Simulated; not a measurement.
Molecule: NO (charge -1, triplet). 
Geometry from a B3LYP-D3(BJ)/def2-TZVP optimisation:
```xyz
2

N      0.0000     0.0000    -0.6755
O      0.0000     0.0000     0.5911
```
Charge -1, spin multiplicity 3.

Basis-set convergence of Hartree-Fock and CCSD(T) correlation energies (hartree) with the program. Frozen core in correlated methods unless marked; unrestricted references for open shells; no spin-orbit coupling. Non-relativistic. This anion needs diffuse functions, which these sets lack.

```tsv
basis	functions	E(HF)	E(corr, CCSD(T))
cc-pVDZ	28	-129.22045	-0.32621
cc-pVTZ	60	-129.26971	-0.42254
cc-pVQZ	110	-129.28578	-0.45602
cc-pV5Z	182	[?]	[?]
```

Task: Some entries are withheld; supply them.

Result: 
- cc-pV5Z, E(HF): -129.29241
- cc-pV5Z, E(corr, CCSD(T)): -0.46921
